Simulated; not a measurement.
Basis-set extrapolation for `CB(F)[SiH2]F` (PBE0-D4/def2-TZVP geometry, frozen core). Multiplicity 1, RHF reference.

```json
{"": "HF", "def2-TZVPP": "-553.518731", "def2-QZVPP": "-553.540170"}
{"": "MP2 correlation", "def2-TZVPP": "-0.888988", "def2-QZVPP": "-0.964783"}
{"": "CCSD(T) correlation", "def2-TZVPP": "-0.956841", "def2-QZVPP": "not run"}
```

Energies in hartree. Use E(X) = E(∞) + A·exp(−7.88·√X) for Hartree–Fock and E(X) = E(∞) + B·X^(−2.97) for correlation, with X = 3 and 4, and add CCSD(T) minus MP2 of the smaller set to the MP2 limit.

Problem. What is the CCSD(T) energy at the basis-set limit?

Solution. HF limit: -553.540170 + (-0.021439) × 0.13774 = -553.54312. MP2 limit: -0.964783 + (-0.075795) × 0.74074 = -1.02093. Higher-order term: -0.956841 − (-0.888988) = -0.06785. Total: -554.63190 hartree, 98.1 kcal/mol below CCSD(T)/def2-TZVPP.

Wall times of runs on this molecule (10 atoms): PBE0-D4/def2-TZVPP single point, 1.8 s; PBE0-D4/def2-TZVP relaxation, 74 s. They ran on 4 threads of Intel Xeon Platinum 8488C. The hosts were shared, so the times are rough. The program was a development build.
